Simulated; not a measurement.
Problem. Charge is removed step by step from the 6s level of Os, starting from [Xe] 4f14 5d6 6s2. All-electron calculation, scalar-relativistic Kohn-Sham, PBE, spin-unpolarised, spherical densities, point nucleus. Program: a radial shooting solver on a logarithmic mesh with Libxc functionals. At the starting occupation the eigenvalue is -6.147 eV. Estimate the energy to remove one whole electron from this level, the eigenvalue at the end, and how far E(n) bends from a straight line.

Solution. Delta-SCF 9.577 eV; final eigenvalue -13.142 eV; the deviation from the straight line is -0.875 eV at 0.5 electron removed, the largest on the grid computed. Slater's transition state (half an electron removed) gives 9.549 eV. Integrating minus the eigenvalue over the occupation (Janak's theorem) gives 9.581 eV. In this scalar-relativistic scheme the density is built from large components alone, so the theorem holds only approximately. The mean slope of the eigenvalue, de/dn, is 6.99 eV per electron. Ionisation energy of Os in the NIST Atomic Spectra Database: 8.438 eV (measured).

Beside tabulated values, note that spin-unpolarised runs miss the spin-polarisation part of the exchange energy of open shells.

Run times: 9 timed runs behind this took 0.16 to 0.17 s of wall time each (median 0.16 s), on one thread (processor not recorded).
